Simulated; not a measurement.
The numbers below are computed, except where a source is named.
The nickel ion Ni+, configuration [Ne] 3s1.75 3p6 3d9 4d0.25 (fractional occupations, a model configuration).

Level of theory: scalar-relativistic Kohn-Sham, LDA (Slater exchange, Perdew-Wang correlation), spin-polarised, spherical densities, point nucleus; open shells are filled with parallel spins first (a radial shooting solver on a logarithmic mesh with Libxc functionals).

Energy parts (hartree):
part                       energy
total                 -1516.79868
kinetic                1537.17352
electron-nucleus      -3637.08193
Hartree                 643.75394
exchange-correlation    -60.64421

Orbitals (lengths in bohr, moments of r in powers of bohr):
| orbital | occ. | eigenvalue (hartree) | <1/r> |
|---|---|---|---|
| 1s up | 1 | -301.4392 | 28.05 |
| 1s down | 1 | -301.4321 | 28.05 |
| 2s up | 1 | -36.23320 | 6.058 |
| 2s down | 1 | -36.20583 | 6.060 |
| 2p up | 3 | -31.25026 | 5.953 |
| 2p down | 3 | -31.22791 | 5.955 |
| 3s up | 1 | -4.31867 | 1.912 |
| 3s down | 0.75 | -4.26500 | 1.909 |
| 3p up | 3 | -2.87992 | 1.764 |
| 3p down | 3 | -2.82833 | 1.759 |
| 3d up | 5 | -0.60618 | 1.342 |
| 3d down | 4 | -0.56300 | 1.323 |
| 4d up | 0.25 | -0.11266 | 0.1822 |
| 4d down | 0 | -0.10506 | 0.1788 |

The highest occupied level is 4d up at -3.066 eV. The density falls to 0.001 e/bohr^3 at r = 3.31 bohr. Summed over all electrons, <r^2> = 32.49 bohr^2, which gives a Langevin (diamagnetic) susceptibility term of -25.7 x 10^-6 cm^3/mol. Spin moment in Bohr magnetons: 1.5.

The calculation behind this took 0.19 s of wall time on one thread (processor not recorded).
